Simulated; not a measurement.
Consider the ligand exchange at a B–C bond: `OBC=S` + `OCF` → `OBOCF` + `C=S`.

Computed with an electronic-structure code on PBE0-D4/def2-TZVP structures; ΔE is electronic, products minus reactants. CCSD(T)/CBS adds triple-zeta CCSD(T) − MP2 to the extrapolated MP2 energy (def2 sets, frozen cores). This one scheme is used for every species. DFT in def2-TZVPP. B3LYP here is the variant with VWN-RPA as its local correlation; programs differ in this. HSE06 is defined as in plane-wave codes. Each species was taken in one conformer, which may not be the lowest.

`OBC=S`:

Cartesian coordinates in Å:
```
O 1.102 0.586 0.872
B 0.260 0.380 -0.164
C -0.768 -0.795 -0.019
S -1.835 -1.156 -1.174
H 1.710 1.317 0.734
H 0.293 1.060 -1.149
H -0.761 -1.391 0.899
```

`OCF`:

```xyz
6

O     0.532    0.896    0.289
C    -0.296   -0.169    0.056
F     0.363   -1.365    0.261
H     1.189    0.947   -0.412
H    -0.676   -0.199   -0.972
H    -1.112   -0.110    0.778
```

`OBOCF`:

Z-matrix (Å, degrees):
```
C
F 1 1.369
O 1 1.380 2 109.5
H 1 1.092 2 107.8 3 117.9
H 1 1.095 2 107.6 3 -121.4
B 3 1.370 1 120.6 2 -92.0
O 6 1.348 3 119.3 1 175.3
H 6 1.196 3 121.3 1 -5.8
H 7 0.963 6 112.8 3 -1.9
```

`C=S`:

```xyz
4

C    -0.075   -0.061    0.051
S     1.021    0.832   -0.697
H    -0.356   -1.053   -0.303
H    -0.590    0.282    0.949
```

```csv
level,ΔE (kJ/mol),difference from CCSD(T)/CBS
PBE-D4,-107.4,6.6
revPBE-D4,-105.5,8.5
BLYP-D4,-112.5,1.5
r2SCAN-D4,-116.3,-2.3
B97M-V,-118.7,-4.7
PBE0-D4,-111.1,2.9
B3LYP-D4,-115.8,-1.8
r2SCANh-D4,-116.9,-2.9
r2SCAN0-D4,-117.9,-3.9
HSE06-D4,-111.0,3.0
BHLYP-D4,-120.7,-6.7
ωB97X-V,-116.0,-2.0
ωB97M-V,-116.5,-2.5
B2PLYP,-117.3,-3.3
PBE-QIDH,-115.2,-1.2
PBE,-107.9,6.1
BLYP,-113.6,0.4
r2SCAN,-116.3,-2.3
PBE0,-111.6,2.4
B3LYP,-116.7,-2.7
r2SCANh,-117.0,-3.0
r2SCAN0,-118.0,-4.0
HSE06,-111.4,2.6
BHLYP,-121.9,-7.9
CAM-B3LYP,-120.6,-6.6
LC-ωPBE,-114.7,-0.7
RPA@PBE/def2-TZVPP,-113.6,0.4
HF/def2-SVP,-131.3,-17.3
MP2/def2-SVP,-126.0,-12.0
CCSD(T)/def2-SVP,-126.3,-12.3
HF/def2-TZVPP,-127.3,-13.3
MP2/def2-TZVPP,-115.4,-1.4
SCS-MP2/def2-TZVPP,-116.3,-2.3
CCSD/def2-TZVPP,-117.7,-3.7
CCSD(T)/def2-TZVPP,-116.2,-2.2
HF/def2-QZVPP,-128.0,-14.0
SCS-MP2/def2-QZVPP,-115.3,-1.3
HF/CBS(def2),-128.0,-14.0
MP2/CBS(def2),-113.2,0.8
CCSD/CBS(def2),-115.6,-1.6
CCSD(T)/CBS,-114.0,0
```

Largest T1 diagnostic among the species: 0.016.

From PBE to PBE0 (25 % exact exchange), in def2-TZVPP and without D4, ΔE moves by −3.7 kJ/mol. Leaving LDA and LC-ωPBE aside and taking each functional with its dispersion term where it has one, the values spread over 15.2 kJ/mol, from BHLYP-D4 to revPBE-D4. LDA lies −6.1 kJ/mol from PBE without D4.

CCSD(T)/CBS has its own doubt, a few kJ/mol and more with outer-core shells, so smaller differences from it don't rank the levels.

Wall times of runs on species here (4 to 9 atoms): HSE06-D4/def2-TZVPP single point, 1 s; PBE-D4/def2-TZVPP single point (4 runs), 0.7 to 2.6 s each; LC-wPBE/def2-TZVPP single point (3 runs), 0.75 to 2.4 s each; r2SCAN-D4/def2-TZVPP single point (4 runs), 1.4 to 4.8 s each; PBE0-D4/def2-TZVP relaxation (4 runs), 3.9 to 81 s each; PBE0-D4/def2-TZVP vibrational analysis (4 runs), 12 s to 1.8 min each. They ran on 2 threads of Arm Neoverse V1 or Arm Neoverse V2 (where recorded). Some hosts were shared with other jobs. The program was a development build.
